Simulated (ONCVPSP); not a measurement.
**Hardness and transferability of assorted potentials**

Generated with ld1.x 7.5 (TM, RRKJ, ultrasoft, PAW), atompaw 4.2 or ONCVPSP 4.0.1. The cutoff is in Ry: for ld1.x and atompaw files where the sum of valence levels is converged to 10 mRy in a Bessel basis, for ONCV files where the hardest occupied wave has 1 mHa per electron of residual kinetic energy. The error is the largest all-electron minus pseudo excitation energy over each file’s own four to seven test configurations (ionisations up to +4, promotions, holes and added fractions of an electron), all of which were solved. The labels leave out finer settings (local radius, basis sizes, second energies), which also bear on the numbers. Spin-polarised tests are not counted. The rows are a selection from randomly drawn settings: files with unsolved tests, undetermined cutoffs or missed reference levels are left out.

A true bound ghost makes a file unfit for plane-wave use even where its test errors are small: the radial tests pick states by their node count and pass the ghost by.

```tsv
element	potential	cutoff (Ry)	largest error (meV)	bound ghosts
Sc	ONCV, BLYP, scalar-relativistic, rc 2.05/1.25/2.10 (spd), local smoothed, core correction yes, reference 3s2 3p6 3d1 4s1, qcut 6.5/7.5/7.8, projectors 3/2/1	42	+140	none
Co	ONCV, PBE, scalar-relativistic, rc 1.45/0.75/1.15 (spd), local smoothed, core correction yes, reference 3s2 3p6 3d8 4s1, qcut 10.1/12/14.3, projectors 2/2/2	151	+5.0	none
Cd	ONCV, LDA (Perdew-Wang 92), scalar-relativistic, rc 2.35/1.25/1.15 (spd), local smoothed, core correction yes, reference 4p6 4d10 5s2, qcut 3.2/8.9/9.6, projectors 2/1/1	76	+99	s
Ce	ONCV, PBE, scalar-relativistic, rc 2.60/1.70/3.35/1.15 (spdf), local smoothed, core correction yes, reference 4f1 5s2 5p6 5d1 6s1, qcut 4/4.4/5/17.1, projectors 3/2/1/3	210	-16	s
Tm	ONCV, LDA (Perdew-Zunger), scalar-relativistic, rc 1.85/2.35/3.10 (spd), local smoothed, core correction yes, reference 5s2 5p6 5d1 6s1 6p1, qcut 7.1/4.5/5.6, projectors 2/3/2	34	-19	none
Cf	ONCV, PBE, fully relativistic, rc 2.50/2.70/2.60/1.70 (spdf), local smoothed, core correction yes, reference 5f10 6s2 6p6 7s1, qcut 6.3/4.5/3.2/11.8, projectors 3/3/1/2	98	+194	none
No	ONCV, PBEsol, scalar-relativistic, rc 2.10/2.40/2.50/0.85 (spdf), local smoothed, core correction yes, reference 5f14 6s2 6p6 7s2, qcut 7.4/6.6/3.3/12.5, projectors 2/2/2/2	607	-87	s, p, d
```

(1) Fill in the row for Rh: ONCV, revPBE, scalar-relativistic, rc 1.65/1.50/1.60 (spd), local smoothed, core correction yes, reference 4s2 4p6 4d7 5s2, qcut 5.9/10.7/8.5, projectors 3/2/2.

## Answers

(1) cutoff 63 Ry, largest error -73 meV, bound ghosts: none.

Run times: 8 timed runs behind this took 2.9 to 9.8 s of wall time each (median 5.7 s), on one thread (processor not recorded).
